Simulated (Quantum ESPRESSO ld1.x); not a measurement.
Results of a calculation; reference values are marked as such.
Q: The mean radii <r> (bohr) of the occupied orbitals of an atom or ion are listed with their occupations. Level of theory: Dirac Kohn-Sham, relativistic LDA (MacDonald-Vosko exchange, VWN5 correlation), spin-unpolarised, spherical densities, point nucleus (ld1.x of Quantum ESPRESSO 7.5).

| orbital | occ. | <r> |
|---|---|---|
| 1s1/2 | 2 | 0.01184 |
| 2s1/2 | 2 | 0.04879 |
| 2p1/2 | 2 | 0.03899 |
| 2p3/2 | 4 | 0.05048 |
| 3s1/2 | 2 | 0.1277 |
| 3p1/2 | 2 | 0.1193 |
| 3p3/2 | 4 | 0.1398 |
| 3d3/2 | 4 | 0.1198 |
| 3d5/2 | 6 | 0.1257 |
| 4s1/2 | 2 | 0.2749 |
| 4p1/2 | 2 | 0.2718 |
| 4p3/2 | 4 | 0.3108 |
| 4d3/2 | 4 | 0.3036 |
| 4d5/2 | 6 | 0.3147 |
| 4f5/2 | 6 | 0.2960 |
| 4f7/2 | 8 | 0.3012 |
| 5s1/2 | 2 | 0.5512 |
| 5p1/2 | 2 | 0.5655 |
| 5p3/2 | 4 | 0.6396 |
| 5d3/2 | 4 | 0.6815 |
| 5d5/2 | 6 | 0.7032 |
| 6s1/2 | 2 | 1.044 |
| 5f5/2 | 4 | 0.8031 |

Name the element and its charge. Open shells, if any, fill j = l - 1/2 first.

A: Z = 101, mendelevium, charge +17: Md17+ in [Hg] 5f4. The 1s radius gives Z: for a bare nucleus <r> = (2 gamma + 1)/(2Z) with gamma = sqrt(1 - (Z/c)^2), 0.01164 bohr for Z = 101, and screening makes it slightly larger (0.01184 here). The occupations add up to 84, and the charge is Z minus that.

Time and hardware: the calculation behind this needed 0.97 s of wall time on one thread of Intel Xeon at 2.6 GHz. The host was shared, so the time is rough.
